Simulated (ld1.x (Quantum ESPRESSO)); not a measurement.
**PBEsol TM dataset for copper, scalar-relativistic all-electron reference.**

Input for ld1.x (Quantum ESPRESSO) 7.5:

```
&input
   title='Cu', zed=29., rel=1, dft='PBESOL', iswitch=3,
   config='[Ar] 3d9 4s0 4p0',
   nld=3, rlderiv=2.45, eminld=-4.0, emaxld=5.0, deld=0.02
 /
 &inputp
   pseudotype=2, tm=.true., lloc=0,
   nlcc=.true., rcore=1.30,
   file_pseudopw='Cu.UPF', file_wfcaegen='ae.wfc', file_wfcncgen='nc.wfc', file_beta='beta', file_chi='chi'
 /
3
4P  2  1   0.00   0.00  2.25  2.25  0.0
3D  3  2   9.00   0.00  1.30  1.30  0.0
4S  1  0   0.00   0.00  1.80  1.80  0.0
 &test
   configts(1)='3d9 4s0 4p0'
 /
```

Command:

```bash
ld1.x < Cu.in > Cu.out
```

Resulting log (shortened: banner, matrices, multipoles, cross overlaps and the repeated all-electron block are left out):

```
Program LD1 v.7.5
     --------------------------- All-electron run ----------------------------

     Cu
     scalar relativistic calculation

     atomic number is 29.00
     dft =PBESOL   lsd =0 sic =0 latt =0  beta=0.20 tr2=1.0E-14
     Exchange-correlation= PBESOL
                           (   1   4  10   8   0   0   0)
     mesh =1199 r(mesh) = 100.25372 a.u. xmin = -7.00 dx = 0.01250
     1 Ry =  13.60569312 eV, c = 137.03599908

     n l     nl                  e(Ry)          e(Ha)          e(eV)
     1 0     1S 1( 2.00)      -651.8291      -325.9145     -8868.5867
     2 0     2S 1( 2.00)       -79.9018       -39.9509     -1087.1188
     2 1     2P 1( 6.00)       -69.2416       -34.6208      -942.0805
     3 0     3S 1( 2.00)       -10.2856        -5.1428      -139.9430
     3 1     3P 1( 6.00)        -7.1613        -3.5807       -97.4346
     3 2     3D 1( 9.00)        -2.1759        -1.0880       -29.6047
     4 0     4S 1( 0.00)        -1.6277        -0.8139       -22.1463
     4 1     4P 1( 0.00)        -1.1117        -0.5558       -15.1249

     final scf error:  7.0E-15 reached in  32 iterations

     Etot =   -3304.820424 Ry,   -1652.410212 Ha,  -44964.372515 eV

     Ekin =    3353.747721 Ry,    1676.873860 Ha,   45630.062298 eV
     Encl =   -7911.047324 Ry,   -3955.523662 Ha, -107635.282168 eV
     Eh   =    1383.468551 Ry,     691.734275 Ha,   18823.048546 eV
     Exc  =    -130.989371 Ry,     -65.494686 Ha,   -1782.201191 eV

     normalization and overlap integrals

     s(1S/1S) =  1.000000  <r> =   0.0522  <r2> =    0.0037  r(max) =   0.0341
     s(2S/2S) =  1.000000  <r> =   0.2354  <r2> =    0.0654  r(max) =   0.1960
     s(2P/2P) =  1.000000  <r> =   0.2065  <r2> =    0.0523  r(max) =   0.1585
     s(3S/3S) =  1.000000  <r> =   0.7106  <r2> =    0.5837  r(max) =   0.6112
     s(3P/3P) =  1.000000  <r> =   0.7455  <r2> =    0.6566  r(max) =   0.6189
     s(3D/3D) =  1.000000  <r> =   0.9212  <r2> =    1.1126  r(max) =   0.5961
     s(4S/4S) =  1.000000  <r> =   2.2758  <r2> =    5.8967  r(max) =   1.9546
     s(4P/4P) =  1.000000  <r> =   2.7664  <r2> =    8.7547  r(max) =   2.3577

     ------------------------ End of All-electron run ------------------------

     --------------------- Generating NC pseudopotential ---------------------

      Generating local pot.: lloc=0, matching radius rcloc =   1.8000

      Computing core charge for nlcc:

       r > 1.31 : true rho core
       r < 1.31 : rho core = a sin(br)/r    a=   3.09  b=   2.08

      Integrated core pseudo-charge :   2.43

      Wfc   4P  rcut= 2.243  Using Troullier-Martins method

      Wfc   3D  rcut= 1.294  Using Troullier-Martins method

     ------------------- End of pseudopotential generation -------------------

     Computing logarithmic derivative in   2.46323
     Computing logarithmic derivative in   2.46323
     Computing the partial wave expansion
       no projector for channel:   0
     R is outside the sphere for l=    1 j= 0.00
     R is outside the sphere for l=    2 j= 0.00

     ---------------------- Testing the pseudopotential ----------------------

     Cu
     scalar relativistic calculation

     atomic number is 29.00   valence charge is 11.00
     dft =PBESOL   lsd =0 sic =0 latt =0  beta=0.20 tr2=1.0E-14
     mesh =1199 r(mesh) = 100.25372 xmin = -7.00 dx = 0.01250

     n l     nl             e AE (Ry)        e PS (Ry)    De AE-PS (Ry)
     3 2     3D   1( 9.00)       -2.17590       -2.17591        0.00001
     1 0     4S   1( 0.00)       -1.62772       -1.62773        0.00000
     2 1     4P   1( 0.00)       -1.11166       -1.11166        0.00000

     eps = 8.3E-16  iter =  6

     Etot =   -3304.820424 Ry,   -1652.410212 Ha,  -44964.372515 eV
     Etotps =   -97.946493 Ry,     -48.973247 Ha,   -1332.629927 eV

     Ekin =     143.157754 Ry,      71.578877 Ha,    1947.760474 eV
     Encl =    -132.248593 Ry,     -66.124297 Ha,   -1799.333778 eV
     Ehrt =      79.165680 Ry,      39.582840 Ha,    1077.103951 eV
     Ecxc =     -18.860310 Ry,      -9.430155 Ha,    -256.607588 eV
     (Ecc =      -2.439499 Ry,      -1.219750 Ha,     -33.191075 eV)
     Epseu=    -169.161024 Ry,     -84.580512 Ha,   -2301.552986 eV

     ---------------------- End of pseudopotential test ----------------------
```

Generation and configuration tests took about 2.6 s on one core of a shared server CPU.

Transferability test of the new file with ld1.x, input:

```
&input
   title='Cu', zed=29., rel=1, dft='PBESOL', iswitch=2,
   config='[Ar] 3d9 4s0 4p0'
 /
 &test
   file_pseudo='Cu.UPF', nconf=8,
   configts(1)='3d9 4s0 4p0',
   configts(2)='3d10 4s1 4p0',
   configts(3)='3d10 4s0 4p0',
   configts(4)='3d8 4s0 4p0',
   configts(5)='3d9 4s1 4p1',
   configts(6)='3d9 4s2 4p0',
   configts(7)='3d10 4s0 4p1',
   configts(8)='3d7 4s0 4p0'
 /
```

```bash
ld1.x < Cu.test.in > Cu.test.out
```

Pseudopotential blocks of its output, shortened (energy terms left out; the distinct warnings before each block abridged to one line each):

```
     ---------------------- Testing the pseudopotential ----------------------

     n l     nl             e AE (Ry)        e PS (Ry)    De AE-PS (Ry)
     3 2     3D   1( 9.00)       -2.17590       -2.17591        0.00001
     1 0     4S   1( 0.00)       -1.62772       -1.62773        0.00000
     2 1     4P   1( 0.00)       -1.11166       -1.11166        0.00000

     eps = 1.3E-15  iter =  7

     Etot =   -3304.820424 Ry,   -1652.410212 Ha,  -44964.372515 eV
     Etotps =   -97.946493 Ry,     -48.973247 Ha,   -1332.629930 eV

     ---------------------- End of pseudopotential test ----------------------

          ---------------------- Testing the pseudopotential ----------------------

     n l     nl             e AE (Ry)        e PS (Ry)    De AE-PS (Ry)
     3 2     3D   1(10.00)       -0.37181       -0.35157       -0.02025  !
     1 0     4S   1( 1.00)       -0.33866       -0.34416        0.00550  !
     2 1     4P   1( 0.00)       -0.04672       -0.04937        0.00265

     eps = 1.8E-15  iter = 11

     Etot =   -3306.982469 Ry,   -1653.491235 Ha,  -44993.788637 eV
     Etotps =  -100.095514 Ry,     -50.047757 Ha,   -1361.868849 eV
     dEtot_ae =      -2.162045 Ry
     dEtot_ps =      -2.149021 Ry,   Delta E=      -0.013024 Ry

     ---------------------- End of pseudopotential test ----------------------

          ---------------------- Testing the pseudopotential ----------------------

     n l     nl             e AE (Ry)        e PS (Ry)    De AE-PS (Ry)
     3 2     3D   1(10.00)       -1.00265       -0.97216       -0.03050  !
     1 0     4S   1( 0.00)       -0.86543       -0.87362        0.00819  !
     2 1     4P   1( 0.00)       -0.46986       -0.47696        0.00710  !

     eps = 1.5E-15  iter = 10

     Etot =   -3306.386894 Ry,   -1653.193447 Ha,  -44985.685430 eV
     Etotps =   -99.493015 Ry,     -49.746508 Ha,   -1353.671433 eV
     dEtot_ae =      -1.566470 Ry
     dEtot_ps =      -1.546522 Ry,   Delta E=      -0.019948 Ry

     ---------------------- End of pseudopotential test ----------------------

          ---------------------- Testing the pseudopotential ----------------------

     n l     nl             e AE (Ry)        e PS (Ry)    De AE-PS (Ry)
     3 2     3D   1( 8.00)       -3.59268       -3.67334        0.08066  !
     1 0     4S   1( 0.00)       -2.51736       -2.52067        0.00331
     2 1     4P   1( 0.00)       -1.89446       -1.88997       -0.00449

     eps = 1.9E-15  iter =  7

     Etot =   -3301.954541 Ry,   -1650.977271 Ha,  -44925.380194 eV
     Etotps =   -95.043299 Ry,     -47.521649 Ha,   -1293.129956 eV
     dEtot_ae =       2.865883 Ry
     dEtot_ps =       2.903194 Ry,   Delta E=      -0.037312 Ry

     ---------------------- End of pseudopotential test ----------------------

          ---------------------- Testing the pseudopotential ----------------------

     n l     nl             e AE (Ry)        e PS (Ry)    De AE-PS (Ry)
     3 2     3D   1( 9.00)       -0.85280       -0.86154        0.00874  !
     1 0     4S   1( 1.00)       -0.52567       -0.52454       -0.00113
     2 1     4P   1( 1.00)       -0.15459       -0.15436       -0.00023

     eps = 9.6E-16  iter = 12

     Etot =   -3306.478046 Ry,   -1653.239023 Ha,  -44986.925617 eV
     Etotps =   -99.602592 Ry,     -49.801296 Ha,   -1355.162305 eV
     dEtot_ae =      -1.657622 Ry
     dEtot_ps =      -1.656099 Ry,   Delta E=      -0.001523 Ry

     ---------------------- End of pseudopotential test ----------------------

          ---------------------- Testing the pseudopotential ----------------------

     n l     nl             e AE (Ry)        e PS (Ry)    De AE-PS (Ry)
     3 2     3D   1( 9.00)       -0.70160       -0.71118        0.00958  !
     1 0     4S   1( 2.00)       -0.42860       -0.42713       -0.00147
     2 1     4P   1( 0.00)       -0.08340       -0.08314       -0.00026

     eps = 8.2E-15  iter =  9

     Etot =   -3306.836563 Ry,   -1653.418281 Ha,  -44991.803480 eV
     Etotps =   -99.960095 Ry,     -49.980047 Ha,   -1360.026374 eV
     dEtot_ae =      -2.016139 Ry
     dEtot_ps =      -2.013601 Ry,   Delta E=      -0.002537 Ry

     ---------------------- End of pseudopotential test ----------------------

          ---------------------- Testing the pseudopotential ----------------------

     n l     nl             e AE (Ry)        e PS (Ry)    De AE-PS (Ry)
     3 2     3D   1(10.00)       -0.52760       -0.49958       -0.02803  !
     1 0     4S   1( 0.00)       -0.44536       -0.44951        0.00415
     2 1     4P   1( 1.00)       -0.12525       -0.12699        0.00173

     eps = 6.1E-15  iter = 15

     Etot =   -3306.675972 Ry,   -1653.337986 Ha,  -44989.618536 eV
     Etotps =   -99.786342 Ry,     -49.893171 Ha,   -1357.662341 eV
     dEtot_ae =      -1.855548 Ry
     dEtot_ps =      -1.839848 Ry,   Delta E=      -0.015700 Ry

     ---------------------- End of pseudopotential test ----------------------

          Warning: n=3, l=2 expected 0 nodes, found 1
     ---------------------- Testing the pseudopotential ----------------------

     n l     nl             e AE (Ry)        e PS (Ry)    De AE-PS (Ry)
     3 2     3D   1( 7.00)       -5.21100       -5.39451        0.18351  !
     1 0     4S   1( 0.00)       -3.51383       -3.53531        0.02148  !
     2 1     4P   1( 0.00)       -2.79501       -2.78862       -0.00638  !

     eps = 2.3E-15  iter =  7

     Etot =   -3297.568566 Ry,   -1648.784283 Ha,  -44865.705964 eV
     Etotps =   -90.525351 Ry,     -45.262676 Ha,   -1231.660152 eV
     dEtot_ae =       7.251858 Ry
     dEtot_ps =       7.421142 Ry,   Delta E=      -0.169284 Ry

     ---------------------- End of pseudopotential test ----------------------
```
